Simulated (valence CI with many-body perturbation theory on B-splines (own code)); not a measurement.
Energy levels of Rn78+

Level of theory: relativistic CI+MBPT: six valence electrons over a frozen Dirac-Fock core [He], radial functions for each j: 9 s, 9 p, 8 d, 6 f, 3 g, 1 h, with the one-electron correlation potential Σ1 (screened to all orders), the two-electron term Σ2, the three-electron term Σ3, Breit, model QED; selected single and double excitations, second order for the rest, scaled by the run's own slope (own B-spline code, finite nucleus).

The last digits are not significant, and no measured levels were compared; by estimate large intervals hold to a few tenths of a per cent, small ones and those within an open d or f shell to about a per cent. Among the levels kept, up to 1900 cm⁻¹ of a level comes from second order outside the variational space, and about a tenth of that is noise between levels of different J, which matters for small intervals.

Levels 1 to 45 of 50, with energies above the lowest level, (2s^2 2p1/2^2 2p3/2^2) J=2. "Leading %" is the weight of the configuration and term that name the level; weights of strongly mixed levels are sums over their largest components and can fall short, and the name can then belong to a minority configuration. In the jj column 3d3/2^4 stands for four electrons in 3d with j = 3/2. Lifetimes count E1, E2, E3, M1 and M2 decay at the calculated energies, and are blank where another channel may lead or the interval is too uncertain; long ones can be off by a factor of two.

| No. | Configuration | Term | J | E (eV) | Leading % | Lifetime | Second component | g | Leading jj |
| --- | --- | --- | --- | --- | --- | --- | --- | --- | --- |
| 1 | 2s²2p⁴ | ³P | 2 | 0 | 68 |  | 32 % 2s²2p⁴ ¹D | 1.289 | 2s^2 2p1/2^2 2p3/2^2 (100 %) |
| 2 | 2s²2p⁴ | ¹S | 0 | 77 | 66 | 7.12 ms | 34 % 2s²2p⁴ ³P |  | 2s^2 2p1/2^2 2p3/2^2 (100 %) |
| 3 | 2s²2p⁴ | ³P | 1 | 2840 | 100 | 4.28 ps |  | 1.458 | 2s^2 2p1/2 2p3/2^3 (100 %) |
| 4 | 2s²2p⁴ | ¹D | 2 | 2858 | 68 | 9.66 ps | 32 % 2s²2p⁴ ³P | 1.109 | 2s^2 2p1/2 2p3/2^3 (100 %) |
| 5 | 2s2p⁵ | ³P° | 2 | 3358 | 100 | 22.4 fs |  | 1.448 | 2s 2p1/2^2 2p3/2^3 (100 %) |
| 6 | 2s2p⁵ | ¹P° | 1 | 3463 | 64 | 9.16 fs | 36 % 2s2p⁵ ³P° | 1.134 | 2s 2p1/2^2 2p3/2^3 (100 %) |
| 7 | 2s²2p⁴ | ³P | 0 | 5737 | 66 | 1.36 ps | 34 % 2s²2p⁴ ¹S |  | 2s^2 2p3/2^4 (100 %) |
| 8 | 2s2p⁵ | ³P° | 0 | 6215 | 100 | 11.2 fs |  |  | 2s 2p1/2 2p3/2^4 (100 %) |
| 9 | 2s2p⁵ | ³P° | 1 | 6257 | 64 | 10.6 fs | 36 % 2s2p⁵ ¹P° | 1.253 | 2s 2p1/2 2p3/2^4 (100 %) |
| 10 | 2p⁶ | ¹S | 0 | 6867 | 99 | 5.55 fs |  |  | 2p1/2^2 2p3/2^4 (99 %) |
| 11 | 2s²2p³3s | ³P° | 2 | 11675 | 49 | 4.03 fs | 23 % 2s²2p³3s ⁵S° | 1.464 | 2s^2 2p1/2^2 2p3/2 3s (100 %) |
| 12 | 2s²2p³3s | ¹P° | 1 | 11686 | 33 | 1.73 fs | 28 % 2s²2p³3s ³D° | 1.120 | 2s^2 2p1/2^2 2p3/2 3s (100 %) |
| 13 | 2s²2p³3p | ³P | 1 | 11831 | 33 | 269 fs | 19 % 2s²2p³3p ⁵P | 1.451 | 2s^2 2p1/2^2 2p3/2 3p1/2 (100 %) |
| 14 | 2s²2p³3p | ³D | 2 | 11832 | 26 | 166 fs | 20 % 2s²2p³3p ³F | 1.132 | 2s^2 2p1/2^2 2p3/2 3p1/2 (100 %) |
| 15 | 2s²2p³3p | ³D | 3 | 12647 | 51 | 104 fs | 23 % 2s²2p³3p ⁵P | 1.304 | 2s^2 2p1/2^2 2p3/2 3p3/2 (100 %) |
| 16 | 2s²2p³3p | ³P | 1 | 12648 | 34 | 105 fs | 27 % 2s²2p³3p ¹P | 1.311 | 2s^2 2p1/2^2 2p3/2 3p3/2 (100 %) |
| 17 | 2s²2p³3p | ³P | 2 | 12684 | 46 | 110 fs | 17 % 2s²2p³3p ¹D | 1.300 | 2s^2 2p1/2^2 2p3/2 3p3/2 (100 %) |
| 18 | 2s²2p³3p | ³P | 0 | 12717 | 68 | 64.2 fs | 32 % 2s²2p³3p ¹S |  | 2s^2 2p1/2^2 2p3/2 3p3/2 (100 %) |
| 19 | 2s²2p³3d | ³D° | 2 | 12793 | 33 | 3.36 fs | 19 % 2s²2p³3d ³F° | 1.023 | 2s^2 2p1/2^2 2p3/2 3d3/2 (100 %) |
| 20 | 2s²2p³3d | ³F° | 3 | 12802 | 27 | 10.4 fs | 22 % 2s²2p³3d ³G° | 1.047 | 2s^2 2p1/2^2 2p3/2 3d3/2 (100 %) |
| 21 | 2s²2p³3d | ³D° | 1 | 12807 | 36 | 1.29 fs | 27 % 2s²2p³3d ³P° | 1.050 | 2s^2 2p1/2^2 2p3/2 3d3/2 (100 %) |
| 22 | 2s²2p³3d | ³P° | 0 | 12814 | 65 | 202 fs | 23 % 2s²2p³3d ⁵D° |  | 2s^2 2p1/2^2 2p3/2 3d3/2 (100 %) |
| 23 | 2s²2p³3d | ³F° | 4 | 12988 | 52 | 1.93 ps | 23 % 2s²2p³3d ⁵D° | 1.223 | 2s^2 2p1/2^2 2p3/2 3d5/2 (100 %) |
| 24 | 2s²2p³3d | ³D° | 2 | 13002 | 34 | 519 as | 22 % 2s²2p³3d ³P° | 1.204 | 2s^2 2p1/2^2 2p3/2 3d5/2 (100 %) |
| 25 | 2s²2p³3d | ³D° | 3 | 13020 | 49 | 231 as | 15 % 2s²2p³3d ¹F° | 1.202 | 2s^2 2p1/2^2 2p3/2 3d5/2 (100 %) |
| 26 | 2s²2p³3d | ³D° | 1 | 13037 | 31 | 343 as | 30 % 2s²2p³3d ¹P° | 1.085 | 2s^2 2p1/2^2 2p3/2 3d5/2 (100 %) |
| 27 | 2s²2p³3s | ⁵S° | 2 | 14499 | 55 | 7.52 fs | 35 % 2s²2p³3s ³D° | 1.566 | 2s^2 2p1/2 2p3/2^2 3s (100 %) |
| 28 | 2s²2p³3s | ³S° | 1 | 14514 | 56 | 1.67 fs | 44 % 2s²2p³3s ³D° | 1.284 | 2s^2 2p1/2 2p3/2^2 3s (100 %) |
| 29 | 2s²2p³3s | ³D° | 3 | 14523 | 100 | 5.78 fs |  | 1.285 | 2s^2 2p1/2 2p3/2^2 3s (100 %) |
| 30 | 2s²2p³3s | ¹D° | 2 | 14534 | 67 | 1.81 fs | 32 % 2s²2p³3s ³D° | 1.003 | 2s^2 2p1/2 2p3/2^2 3s (100 %) |
| 31 | 2s²2p³3s | ³P° | 0 | 14594 | 100 | 3.93 fs |  |  | 2s^2 2p1/2 2p3/2^2 3s (100 %) |
| 32 | 2s²2p³3s | ³P° | 1 | 14597 | 67 | 2.92 fs | 33 % 2s²2p³3s ¹P° | 1.284 | 2s^2 2p1/2 2p3/2^2 3s (100 %) |
| 33 | 2s²2p³3p | ⁵P | 1 | 14651 | 46 | 482 fs | 22 % 2s²2p³3p ³D | 1.621 | 2s^2 2p1/2 2p3/2^2 3p1/2 (100 %) |
| 34 | 2s²2p³3p | ³F | 2 | 14658 | 34 | 279 fs | 20 % 2s²2p³3p ⁵P | 1.179 | 2s^2 2p1/2 2p3/2^2 3p1/2 (100 %) |
| 35 | 2s²2p³3p | ³F | 3 | 14674 | 44 | 208 fs | 33 % 2s²2p³3p ¹F | 1.063 | 2s^2 2p1/2 2p3/2^2 3p1/2 (100 %) |
| 36 | 2s²2p³3p | ³P | 2 | 14729 | 49 | 162 fs | 22 % 2s²2p³3p ¹D | 1.282 | 2s^2 2p1/2 2p3/2^2 3p1/2 (100 %) |
| 37 | 2s²2p³3p | ³D | 1 | 14742 | 74 | 253 fs | 22 % 2s²2p³3p ¹P | 0.616 | 2s^2 2p1/2 2p3/2^2 3p1/2 (100 %) |
| 38 | 2s²2p³3p | ³P | 0 | 14805 | 65 | 165 fs | 34 % 2s²2p³3p ¹S |  | 2s^2 2p1/2 2p3/2^2 3p1/2 (100 %) |
| 39 | 2s2p⁴3s | ⁵P | 3 | 14947 | 68 | 10.3 fs | 31 % 2s2p⁴3s ³D | 1.513 | 2s 2p1/2^2 2p3/2^2 3s (100 %) |
| 40 | 2s2p⁴3s | ³P | 2 | 14985 | 58 | 1.96 fs | 18 % 2s2p⁴3s ³D | 1.348 | 2s 2p1/2^2 2p3/2^2 3s (99 %) |
| 41 | 2s2p⁴3s | ³S | 1 | 15084 | 65 | 3.33 fs | 20 % 2s2p⁴3s ⁵P | 1.963 | 2s 2p1/2^2 2p3/2^2 3s (100 %) |
| 42 | 2s2p⁴3s | ¹P | 1 | 15093 | 34 | 1.66 fs | 34 % 2s2p⁴3s ³D | 0.952 | 2s 2p1/2^2 2p3/2^2 3s (100 %) |
| 43 | 2s2p⁴3s | ³P | 2 | 15102 | 58 | 5.77 fs | 19 % 2s2p⁴3s ¹D | 1.342 | 2s 2p1/2^2 2p3/2^2 3s (100 %) |
| 44 | 2s2p⁴3p | ³D° | 3 | 15112 | 41 | 1.02 fs | 23 % 2s2p⁴3p ⁵D° | 1.293 | 2s 2p1/2^2 2p3/2^2 3p1/2 (100 %) |
| 45 | 2s2p⁴3p | ⁵P° | 2 | 15112 | 29 | 2.46 fs | 18 % 2s2p⁴3p ⁵S° | 1.556 | 2s 2p1/2^2 2p3/2^2 3p1/2 (100 %) |

The ionisation energy to 2s²2p³ ²P°3/2 of the next ion comes out as 22598 eV (NIST: 22600 ± 120 eV (theoretical)). All 50 levels together are meant to be complete up to 15318 eV.

Time and hardware: the calculation behind this took 6.6 min of wall time on one thread of Intel Xeon at 2.3 GHz. The host was shared, so the time is rough.
